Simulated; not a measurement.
Exchange energies: the exact (Fock) value of the Kohn-Sham orbitals and density-functional approximations, as 100 (|E| - |E exact|)/|E exact|, negative where the magnitude is too small. Species: Be3+ 1s1; Ra [Rn] 7s2; Tl2+ [Xe] 4f14 5d10 6s1. Method: non-relativistic Kohn-Sham, exchange-only PBE, spin-polarised, spherical densities, point nucleus; computed with a radial shooting solver on a logarithmic mesh with Libxc functionals. Every spin shell is full or empty, so the densities are truly spherical. Functionals are evaluated on that one density, not self-consistently.

functional,Be3+,Ra,Tl2+
exact (hartree),-1.24351,-401.248,-351.643
LDA,-14.18,-3.69,-3.78
PBE,-1.98,-0.38,-0.34
revPBE,-0.51,-0.30,-0.26
PW91,-1.68,+0.01,+0.04
WC,-3.94,-0.63,-0.62
AM05,-10.96,-3.51,-3.58
G96,-0.33,+0.43,+0.47
APBE,-0.44,+0.19,+0.24
TPSS,+0.06,-0.49,-0.43
revTPSS,+0.05,-0.93,-0.90
TASK,+0.06,-1.80,-1.80
MVS,+0.07,+0.02,+0.08

Run times: 3 timed runs behind this took 0.07 to 0.34 s of wall time each, on one thread (processor not recorded).
